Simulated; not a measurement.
The numbers below are computed, except where a source is named.
The plutonium ion Pu2+, configuration [Hg] 5f6 6p5 7p1 (not the ground configuration). Code: a radial shooting solver on a logarithmic mesh with Libxc functionals. Model: Dirac Kohn-Sham, PBEsol, spin-unpolarised, spherical densities, finite nucleus; open shells are shared between the two j in proportion to 2j + 1; Fermi nuclear charge, rms radius 5.8948 fm.

Radial electron density D(r) = 4 pi r^2 rho(r):

r (bohr)  D(r) (e/bohr)
0.002275          67.46
0.00267           79.09
0.003158          92.19
0.003706          105.0
0.004349          117.6
0.005104          129.1
0.005989          138.5
0.007029          144.9
0.008248          147.6
0.009757          146.2
0.01145           141.5
0.01344           135.3
0.01577           130.2
0.0185            129.4
0.02171           135.1
0.02548           147.5
0.03014           164.5
0.03537           178.2
0.04151           182.9
0.04871           175.8
0.05717           161.1
0.06709           149.4
0.07873           150.4
0.09313           165.0
0.1093            177.7
0.1282            172.4
0.1505            147.1
0.1766            119.8
0.2073            111.6
0.2432            122.3
0.2877            129.7
0.3376            114.1
0.3962            82.93
0.465             56.38
0.5456            44.72
0.6403            41.60
0.7514            37.15
0.8889            28.79
1.043             20.94
1.224             15.43
1.437             11.59
1.686             8.211
1.978             5.095
2.322             2.693
2.746             1.226
3.223            0.6349
3.782            0.4339
4.438            0.3276
5.208            0.2078
6.112           0.09835
7.172           0.03354
8.484          0.007207
9.956          0.001058

D(r) has 4 maxima, at r = 0.00845, 0.0409, 0.114, 0.281 bohr, and minima at 0.0175, 0.0721, 0.202 bohr, inside which lie 2.08, 10.90, 30.25 electrons.

Cost: the calculation behind this took 0.4 s of wall time on one thread (processor not recorded).
